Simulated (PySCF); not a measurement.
Isomers of C7H12O2Si, mass 156.061 u with the commonest isotopes. Method used: PBE0/pcSseg-1 in PySCF (dipole) on a GFN2-xTB geometry, gas phase. One conformer each, none proved a minimum here; rigid rotors.

Problem. Order these by rotational constant B, smallest first.
A. `[CH3:1][CH2:2][C:3]1=[C:4]([O:5][CH3:6])[SiH2:7][CH:8]=[CH:9][O:10]1` with C1–C2–C3–C4 -84°, C3–C4–O5–C6 -161°
B. `[CH3:1][C:2]#[C:3][SiH2:4][C:5](=[O:6])[O:7][CH:8]([CH3:9])[CH3:10]` with C3–Si4–C5–O6 -107°, Si4–C5–O7–C8 -177°, C5–O7–C8–C9 -155°
C. `[CH:1]#[C:2][C@@H:3]([CH2:4][SiH2:5][OH:6])[CH2:7][C:8]([CH3:9])=[O:10]` with C2–C3–C4–Si5 -175°, C3–C4–Si5–O6 -70°, C4–Si5–O6–H -13°, C2–C3–C7–C8 -73°, C3–C7–C8–C9 85°
D. `[O:1]=[CH:2][C@@H:3]1[SiH2:4][CH2:5][C@@H:6]1[O:7][CH:8]1[CH2:9][CH2:10]1` with O1–C2–C3–Si4 -97°, C5–C6–O7–C8 79°, C6–O7–C8–C9 150°, C2–C3–Si4–C5 -108°, C3–Si4–C5–C6 -10°, Si4–C5–C6–O7 132°, O7–C8–C9–C10 -110°
E. `[CH3:1][CH2:2][CH2:3][C@H:4]1[CH2:5][C:6](=[O:7])[SiH2:8][C:9]1=[O:10]` with C1–C2–C3–C4 -63°, C2–C3–C4–C5 -179°, C3–C4–C5–C6 75°, C4–C5–C6–O7 -151°, C5–C6–Si8–C9 -7°, C6–Si8–C9–O10 162°
F. `[CH2:1]=[C:2]([CH3:3])[CH2:4][C@H:5]1[O:6][CH2:7][C:8](=[O:9])[SiH2:10]1` with C1–C2–C4–C5 -117°, C2–C4–C5–O6 48°, C4–C5–O6–C7 75°, C5–O6–C7–C8 42°, O6–C7–C8–O9 168°, C7–C8–Si10–C5 -10°
G. `[CH:1]#[C:2][CH2:3][C@:4]([CH3:5])([SiH3:6])[CH2:7][C:8](=[O:9])[OH:10]` with C2–C3–C4–C5 -60°, C3–C4–C7–C8 71°, C4–C7–C8–O9 28°, C7–C8–O10–H -179°
H. `[CH2:1]=[CH:2][CH2:3][CH2:4][C@@H:5]1[O:6][CH2:7][C:8](=[O:9])[SiH2:10]1` with C1–C2–C3–C4 -122°, C2–C3–C4–C5 62°, C3–C4–C5–O6 178°, C4–C5–O6–C7 -172°, C5–O6–C7–C8 45°, O6–C7–C8–O9 165°, C7–C8–Si10–C5 -7°

Solution. B (595.9 MHz), H (643.9 MHz), D (683.7 MHz), F (706.7 MHz), E (788.4 MHz), C (886.9 MHz), G (1043 MHz), A (1160 MHz).

Problem. Order these by rotational constant C, smallest first.
A. `[CH:1]#[C:2][C@@H:3]([CH2:4][SiH2:5][OH:6])[CH2:7][C:8]([CH3:9])=[O:10]` with C2–C3–C4–Si5 -175°, C3–C4–Si5–O6 -70°, C4–Si5–O6–H -13°, C2–C3–C7–C8 -73°, C3–C7–C8–C9 85°
B. `[CH3:1][C:2]#[C:3][SiH2:4][C:5](=[O:6])[O:7][CH:8]([CH3:9])[CH3:10]` with C3–Si4–C5–O6 -107°, Si4–C5–O7–C8 -177°, C5–O7–C8–C9 -155°
C. `[CH2:1]=[CH:2][CH2:3][CH2:4][C@@H:5]1[O:6][CH2:7][C:8](=[O:9])[SiH2:10]1` with C1–C2–C3–C4 -122°, C2–C3–C4–C5 62°, C3–C4–C5–O6 178°, C4–C5–O6–C7 -172°, C5–O6–C7–C8 45°, O6–C7–C8–O9 165°, C7–C8–Si10–C5 -7°
D. `[CH:1]#[C:2][CH2:3][C@:4]([CH3:5])([SiH3:6])[CH2:7][C:8](=[O:9])[OH:10]` with C2–C3–C4–C5 -60°, C3–C4–C7–C8 71°, C4–C7–C8–O9 28°, C7–C8–O10–H -179°
E. `[O:1]=[CH:2][C@@H:3]1[SiH2:4][CH2:5][C@@H:6]1[O:7][CH:8]1[CH2:9][CH2:10]1` with O1–C2–C3–Si4 -97°, C5–C6–O7–C8 79°, C6–O7–C8–C9 150°, C2–C3–Si4–C5 -108°, C3–Si4–C5–C6 -10°, Si4–C5–C6–O7 132°, O7–C8–C9–C10 -110°
F. `[CH3:1][CH2:2][CH2:3][C@H:4]1[CH2:5][C:6](=[O:7])[SiH2:8][C:9]1=[O:10]` with C1–C2–C3–C4 -63°, C2–C3–C4–C5 -179°, C3–C4–C5–C6 75°, C4–C5–C6–O7 -151°, C5–C6–Si8–C9 -7°, C6–Si8–C9–O10 162°

Solution. B (497.3 MHz), E (547.5 MHz), C (573.9 MHz), A (627.5 MHz), F (656.3 MHz), D (698.0 MHz).

Problem. Order these by radius of gyration √(Σ m r²/M), largest first.
A. `[CH2:1]=[CH:2][CH2:3][CH2:4][C@@H:5]1[O:6][CH2:7][C:8](=[O:9])[SiH2:10]1` with C1–C2–C3–C4 -122°, C2–C3–C4–C5 62°, C3–C4–C5–O6 178°, C4–C5–O6–C7 -172°, C5–O6–C7–C8 45°, O6–C7–C8–O9 165°, C7–C8–Si10–C5 -7°
B. `[CH3:1][CH2:2][CH2:3][C@H:4]1[CH2:5][C:6](=[O:7])[SiH2:8][C:9]1=[O:10]` with C1–C2–C3–C4 -63°, C2–C3–C4–C5 -179°, C3–C4–C5–C6 75°, C4–C5–C6–O7 -151°, C5–C6–Si8–C9 -7°, C6–Si8–C9–O10 162°
C. `[CH3:1][C:2]#[C:3][SiH2:4][C:5](=[O:6])[O:7][CH:8]([CH3:9])[CH3:10]` with C3–Si4–C5–O6 -107°, Si4–C5–O7–C8 -177°, C5–O7–C8–C9 -155°
D. `[CH:1]#[C:2][CH2:3][C@:4]([CH3:5])([SiH3:6])[CH2:7][C:8](=[O:9])[OH:10]` with C2–C3–C4–C5 -60°, C3–C4–C7–C8 71°, C4–C7–C8–O9 28°, C7–C8–O10–H -179°
E. `[CH2:1]=[C:2]([CH3:3])[CH2:4][C@H:5]1[O:6][CH2:7][C:8](=[O:9])[SiH2:10]1` with C1–C2–C4–C5 -117°, C2–C4–C5–O6 48°, C4–C5–O6–C7 75°, C5–O6–C7–C8 42°, O6–C7–C8–O9 168°, C7–C8–Si10–C5 -10°

Solution. C (2.662 Å), A (2.465 Å), E (2.370 Å), B (2.324 Å), D (2.269 Å).

```
                        SMILES  point group  Ia (u·Å²)  Ib (u·Å²)  Ic (u·Å²)      κ  μa (D)  μb (D)  μc (D)
     CCC[C@H]1CC(=O)[SiH2]C1=O           C1     274.36     640.98     770.09  -0.78    1.10    0.69    0.00
    C#CC[C@](C)([SiH3])CC(=O)O           C1     398.80     484.47     724.05   0.21    0.34    1.79    0.99
         CC#C[SiH2]C(=O)OC(C)C           C1     347.88     848.09    1016.18  -0.79    0.70    2.47    1.20
    C=CCC[C@@H]1OCC(=O)[SiH2]1           C1     231.22     784.85     880.65  -0.91    2.59    0.40    0.08
         CCC1=C(OC)[SiH2]C=CO1           C1     384.24     435.85     763.21   0.52    0.44    0.63    0.19
O=C[C@@H]1[SiH2]C[C@@H]1OC1CC1           C1     263.86     739.20     923.09  -0.80    2.06    4.06    0.21
    C#C[C@@H](C[SiH2]O)CC(C)=O           C1     327.82     569.83     805.41  -0.43    4.02    0.81    0.51
   C=C(C)C[C@H]1OCC(=O)[SiH2]1           C1     231.97     715.14     806.45  -0.90    1.91    1.72    0.12
```

Time and hardware: 8 timed runs behind this (PBE0/pcSseg-1 NMR shielding; inputs of 22 atoms) needed 70 s to 4.2 min of wall time each (median 1.7 min), on one thread of various Arm Neoverse and Intel Xeon processors. The hosts were shared with other jobs, which can slow a run.
